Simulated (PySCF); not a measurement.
Isomers of C4H5NOS, one GFN2-xTB conformer each. Single-point energies are computed at CAM-B3LYP/def2-SVPD (PySCF, gas phase, no added dispersion term), electronic only.

**Question.** Rank them by CAM-B3LYP/def2-SVPD energy, lowest first (kcal/mol).
A. `[OH:1][CH2:2][c:3]1[cH:4][n:5][s:6][cH:7]1` with H–O1–C2–C3 60°, O1–C2–C3–C4 -130°
B. `[OH:1][CH2:2][c:3]1[cH:4][n:5][cH:6][s:7]1` with H–O1–C2–C3 -58°, O1–C2–C3–C4 93°
C. `[CH3:1][O:2][c:3]1[cH:4][n:5][cH:6][s:7]1` with C1–O2–C3–C4 176°

**Answer.** B (0.0), A (4.9), C (10.9).

As drawn, the lowest has an O–H bond, which the highest lacks. GFN2-xTB itself gives, in the same order: 4.6, 6.7, 0.0. GFN2-xTB puts COc1cncs1 lowest instead; measured from each level's own lowest isomer, the values differ by up to 10.9 kcal/mol (COc1cncs1: 0.0 against 10.9).

**Question.** Which frontier levels, dipoles and rotational constants go with these structures?

**Answer.** 
```tsv
SMILES	HOMO (eV, CAM-B3LYP/def2-SVPD)	LUMO (eV)	dipole (D)	A, B, C (MHz)
OCc1cncs1	-8.71	-0.01	0.57	4604, 1740, 1377
OCc1cnsc1	-8.84	-0.12	1.08	5905, 1461, 1230
COc1cncs1	-7.76	0.57	3.12	5014, 1942, 1413
```

**Question.** As an exercise, what shares would exp(−E/RT) give at 2000 K from these electronic energies alone (no entropy, no degeneracies)?

**Answer.** RT = 3.974 kcal/mol: OCc1cncs1 73.7 %, OCc1cnsc1 21.6 %, COc1cncs1 4.8 %.

Time and hardware: 3 timed runs behind this (TDDFT CAM-B3LYP/def2-SVPD; inputs of 12 atoms) took 32 to 58 s of wall time each, on one thread of Arm Neoverse N1 (where recorded). Some hosts were shared with other jobs, which can slow a run.
